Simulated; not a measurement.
Reactions of C₄H₈Si, SMILES `CCC1=C[SiH2]1`.

Calculated with an electronic-structure code (gas phase, PBE0-D4/def2-TZVP geometries, no zero-point term in ΔE). CBS: MP2 limit from def2 TZ/QZ plus the TZ coupled-cluster correction, frozen cores. This one scheme is used for every species, atoms too. No spin–orbit coupling; open shells (•) take unrestricted orbitals. Spin–orbit coupling would lower the free atoms: a little for C, Si. Each species was taken in one conformer, which may not be the lowest.

| reaction | MP2/CBS(def2) (kJ/mol) | HF/CBS(def2) (kJ/mol) |
| --- | --- | --- |
| `CCC1=C[SiH2]1` → 4 C• + 8 H• + Si• | 5118 | 3792 |
| `CCC1=C[SiH2]1` + HCl → `ClCC1=C[SiH2]1` + CH₄ | 21 | 19 |
| `CCC1=C[SiH2]1` + `NO` → `CON` + `CC1=C[SiH2]1` | 47 | 29 |
| `CCC1=C[SiH2]1` + `CCS` → `CCSCC` + `C1=C[SiH2]1` | 22 | 30 |
| `CCC1=C[SiH2]1` → `CC#C[SiH2]C` | -88 | -107 |
| `CCC1=C[SiH2]1` + `C=C(O)Cl` → `C=C(Cl)OCC` + `C1=C[SiH2]1` | 57 | 41 |
| `CCC1=C[SiH2]1` → `CC1=C[SiH2]1` + `[CH2]` (triplet) | 451 | 289 |
| `CCC1=C[SiH2]1` + NH₃ → `NC1=C[SiH2]1` + `CC` | 13 | 0 |
| `CCC1=C[SiH2]1` + `F[SiH](Cl)S[SiH2]Cl` → `C[Si@@H](Cl)S[Si@@H](F)Cl` + `CC1=C[SiH2]1` | -59 | -50 |
| `CCC1=C[SiH2]1` + H₂ → `CC1=C[SiH2]1` + CH₄ | -62 | -85 |

Give the CCSD(T)/CBS values in the same order. (Best estimate.)

The program gave: 5054, 22, 43, 22, -85, 50, 438, 12, -57, -65 kJ/mol.

Largest T1 diagnostic: 0.013, for `NC1=C[SiH2]1`.

Wall-clock times of runs on species here (2 to 15 atoms): PBE0-D4/def2-TZVP relaxation (20 runs), 0.15 to 43 s each on 2 to 4 threads, plus one NVIDIA H100 GPU for 3 of the runs; PBE0-D4/def2-TZVP vibrational analysis (15 runs), 0.15 s to 3.5 min each on 2 to 4 threads. They ran on various AMD EPYC, Arm Neoverse and Intel Xeon processors (where recorded). Some hosts and some GPUs were shared, so the times are rough. The program was a development build.
